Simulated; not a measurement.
Reactions of CH$_{6}$OSi$_{2}$, SMILES `O=C[SiH2][SiH3]`.

Gas-phase electronic energies from the program, PBE0-D4/def2-TZVP geometries. CCSD(T)/CBS is the MP2 limit (def2-TZVPP, def2-QZVPP) plus CCSD(T) − MP2 in def2-TZVPP, frozen cores. This one scheme is used for every species. Elements past krypton have def2 core potentials. For Br, Ga, Sn outer-core shells are correlated without core-valence functions, which leaves a few kJ/mol of doubt a bond. Scalar relativity is left out up to krypton. One conformer a species, not always the lowest.

Task: Order these by ΔE at CCSD(T)/CBS, lowest first. (An estimate is asked.)
A. `O=C[SiH2][SiH3]` + `[OH][SnH3]` → `[SiH3][SiH2][O][SnH3]` + `C=O`
B. `O=C[SiH2][SiH3]` + `[F][Ga]([SH])[Cl]` → `O=C[SiH](F)[SiH3]` + `[SH][GaH][Cl]`
C. `O=C[SiH2][SiH3]` + HBr → `[SiH3][SiH2]Br` + `C=O`
D. `O=C[SiH2][SiH3]` + `[F][AlH][CH](F)[SiH3]` → `O=C[SiH]([SiH3])[SiH3]` + `F[CH2][AlH][F]`
E. `O=C[SiH2][SiH3]` + `CB(N)Br` → `O=C[SiH2]Br` + `CB(N)[SiH3]`
F. `O=C[SiH2][SiH3]` + `FC1=C(F)N1` → `FC1=C([SiH3])N1` + `O=C[SiH2]F`

Result: F (-295.5 kJ/mol), A (-120.2 kJ/mol), C (-111.7 kJ/mol), B (-48.1 kJ/mol), D (-15.7 kJ/mol), E (+13.0 kJ/mol).

Largest T1 diagnostic: 0.016, for `O=C[SiH]([SiH3])[SiH3]`.

Wall times of runs on species here (2 to 13 atoms): PBE0-D4/def2-TZVPP single point (18 runs), 0.35 to 5 s each; PBE0-D4/def2-TZVP vibrational analysis (14 runs), 3.5 s to 3.9 min each. They ran on 2 to 4 threads of various AMD EPYC, Arm Neoverse and Intel Xeon processors (where recorded). Some hosts were shared, and the program was a development build.
